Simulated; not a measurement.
Someone proposes this structure and relaxes it. O2Zr, start arrangement: planar ring, atoms in the order O-Zr-O.

```xyz
3

O      1.2383     0.0000     0.0000
Zr    -0.6191     1.0724     0.0000
O     -0.6191    -1.0724     0.0000
```
Charge 0, spin multiplicity 1.

Question: Does this structure survive relaxation with PBE/def2-TZVP with def2 ECPs, restricted, and what comes out?

Answer: After 9 energy evaluations the energy has fallen by 540.8 kJ/mol and the triangle has opened to a bent chain O–Zr–O. The two Zr–O bonds of the start are kept; its O atoms were already too far apart to count as bonded, so it was a ring in shape only. The end point (C2v): minimum.

Final geometry:
Bond lengths (Å): O1–Zr2 1.782, Zr2–O3 1.782; angles (°): O1–Zr2–O3 106.7.

Spin–orbit coupling is left out, which matters for heavy atoms. The multiplicity was held at 1; other spin states were not compared, and one may lie lower. Bonds are judged by distance (1.2 times the sum of covalent radii, 1.32 for bridging hydrogen, 1.5 where pieces are held stiffly; atoms across a flat four-ring of two O, N, S or halogen bridges, and doubly bridged s-block atoms, are not joined).
